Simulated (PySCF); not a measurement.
Br₂GaH. Atoms are numbered in the order given.

```xyz
4

Ga     0.0000     0.0000     0.8110
H      0.0000     0.0000     2.3615
Br     0.0000     1.9329    -0.3929
Br     0.0000    -1.9329    -0.3929
```
Charge 0, spin multiplicity 1.

The structure is a stationary point at PBE0-D3(BJ)/def2-SVP.

Calculation: M06-2X/def2-TZVPD (PySCF).

Atomic charges (e):

```
atom  meta-Löwdin    IAO
----  -----------  -----
Ga1          0.59   0.64
H2          -0.07  -0.14
Br3         -0.26  -0.25
Br4         -0.26  -0.25
```
